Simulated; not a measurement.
Reaction (formal exchange of groups at a C–B bond): `CB(F)[SeH]` + `C=C[SiH2][SiH3]` → `C=C(C)[SiH2][SiH3]` + `FB[SeH]`

Computed with an electronic-structure code on PBE0-D4/def2-TZVP structures; ΔE is electronic, products minus reactants. CCSD(T)/CBS adds triple-zeta CCSD(T) − MP2 to the extrapolated MP2 energy (def2 sets, frozen cores). Functionals use def2-TZVPP. For Se outer-core shells are correlated without core-valence functions, which leaves a few kJ/mol of doubt a bond. Scalar relativity is left out up to krypton. Each species was taken in one conformer, which may not be the lowest.

| level | ΔE (kJ/mol) | difference from CCSD(T)/CBS |
| --- | --- | --- |
| PBE-D4 | 41.7 | -1.5 |
| BLYP-D4 | 40.7 | -2.5 |
| B97M-V | 49.5 | 6.3 |
| PBE0-D4 | 43.2 | 0.0 |
| r2SCAN0-D4 | 46.2 | 3.0 |
| CAM-B3LYP-D4 | 44.0 | 0.8 |
| ωB97X-V | 43.4 | 0.2 |
| B2PLYP | 44.8 | 1.6 |
| PBE | 44.6 | 1.4 |
| BLYP | 46.2 | 3.0 |
| r2SCANh | 47.2 | 4.0 |
| r2SCAN0 | 47.3 | 4.1 |
| CAM-B3LYP | 46.7 | 3.5 |
| MP2/def2-SVP | 37.4 | -5.8 |
| CCSD/def2-TZVPP | 44.1 | 0.9 |
| CCSD/CBS(def2) | 44.7 | 1.5 |
| CCSD(T)/CBS | 43.2 | 0 |

Largest T1 diagnostic among the species: 0.013.

At CCSD(T), def2-SVP lies −5.6 kJ/mol from the extrapolated value and def2-TZVPP −0.6 kJ/mol. In def2-TZVPP, CCSD(T) changes the Hartree–Fock value by −5.1 kJ/mol (the triples alone add −1.4 kJ/mol) and MP2 changes it by −6.8 kJ/mol. Leaving LDA and LC-ωPBE aside and taking each functional with its dispersion term where it has one, the values, not all of them listed here, spread over 10.4 kJ/mol, from revPBE-D4 to B97M-V. LDA lies −3.1 kJ/mol from PBE without D4.

CCSD(T)/CBS has its own doubt, a few kJ/mol and more with outer-core shells, so smaller differences from it don't rank the levels.

Wall-clock times of runs on species here (5 to 15 atoms): revPBE-D4/def2-TZVPP single point (4 runs), 1.2 to 3.1 s each; CAM-B3LYP-D4/def2-TZVPP single point (4 runs), 1.8 to 6 s each; wB97X-V/def2-TZVPP single point (4 runs), 4.9 to 12 s each; PBE0-D4/def2-TZVP vibrational analysis (4 runs), 41 s to 4.9 min each. They ran on 2 to 4 threads of Arm Neoverse V2 (where recorded). Some hosts were shared, so the times are rough. The program was a development build.
